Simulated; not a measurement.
Saddle point of C$_{2}$H$_{4}$BrF, closed shell (C₂H₄BrF (CC(F)Br) → C₂H₃F (C=CF) + HBr; bonds formed: Br1–H8; bonds broken: Br1–C2, C5–H8), PBE0-D4/def2-TZVP structure:

```tsv
atom	x (Å)	y (Å)	z (Å)
Br1	-1.6673	-1.1946	1.3297
C2	-0.3394	0.4215	-0.6022
F3	-0.6208	-0.1592	-1.7157
H4	-1.0706	1.1597	-0.2916
C5	0.8157	0.0837	0.1006
H6	1.1902	0.8520	0.7707
H7	1.5466	-0.5192	-0.4277
H8	0.1456	-0.6439	0.8363
```

Energies are electronic, without zero-point energy. Barriers and step energies count from the start structure reached by relaxing down the imaginary mode; all methods use the PBE0-D4 structures, on which another method's saddle can fall below an end. Basis: def2-TZVPP, with def2-QZVPP for the basis limit; cores frozen in the correlated methods. Filled d shells of the heavier atoms are correlated. The def2 sets are not built for correlating such inner shells, so the correlated values are less sure here. B3LYP uses VWN-RPA correlation. Extrapolation: Hartree–Fock as exp(−7.88 √X), correlation as X^−2.97.

```
      method  barrier (kcal/mol)  step energy (kcal/mol)
       SPW92               45.90                   25.51
      PBE-D4               46.03                   20.96
     BLYP-D4               44.42                   16.90
   r2SCAN-D4                   ?                   22.12
      B97M-V               50.75                   20.62
     PBE0-D4                   ?                   23.09
    B3LYP-D4               49.70                   18.97
  r2SCAN0-D4               53.18                   23.55
    BHLYP-D4               55.70                   21.26
CAM-B3LYP-D4               54.12                   20.44
     wB97X-V               57.37                   23.38
     wB97M-V               55.13                   21.41
      B2PLYP               53.21                   19.71
    PBE-QIDH               57.55                   24.39
  RPA on PBE               56.24                   20.57
          HF                   ?                   18.41
         MP2               60.12                   22.54
        CCSD               60.28                   20.57
     CCSD(T)               58.20                   20.49
```

(1) Fill in the withheld barriers. (An estimate is asked for; the value comes from the calculation.)

No T1 diagnostic of these runs exceeds 0.022.

Answers

(1) Computed: r2SCAN-D4 48.58; PBE0-D4 52.24; HF 58.33 kcal/mol. Each is the energy of the saddle less that of the start structure, by the same method.

For comparison, the barrier by CCSD(T) at an estimated basis limit (MP2 extrapolated from triple and quadruple zeta, plus CCSD(T) − MP2 in triple zeta) is 57.41 kcal/mol.

For scale, one of the runs: CCSD(T)/def2-TZVPP, 197 basis functions, launched by `dft run in.yaml --threads 4 --pin off --events-out ev --progress --plain --max-ram 9574MiB`. Time: 64 s of wall clock on 4 CPU threads of an Intel Xeon Platinum 8259CL; the host was shared. Peak host memory: 2.6 GiB.
